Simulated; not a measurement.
Results of a calculation; reference values are marked as such.
Q: The radium ion Ra76+, 12 electrons, occupied as [Ne] 3s2. Level of theory: Dirac Kohn-Sham, LB94 model potential, spin-unpolarised, spherical densities, finite nucleus; Fermi nuclear charge, rms radius 5.7211 fm (a radial shooting solver on a logarithmic mesh with Libxc functionals). Some entries of the table are withheld. Estimate them.

orbital  occ.  eigenvalue (eV)  <r^2> (bohr^2)  r(max) (bohr)
1s1/2       2              (1)       0.0002952       0.008775
2s1/2       2        -26212.47        0.004273            (2)
2p1/2       2        -25629.42        0.002954        0.03705
2p3/2       4        -22445.84        0.004056        0.04538
3s1/2       2        -10766.63         0.02413         0.1387

A: 
(1) 1s1/2 eigenvalue (eV): -111662.4
(2) 2s1/2 r(max) (bohr): 0.05154

Timing: the run behind this needed 0.07 s of wall time on one thread (processor not recorded).
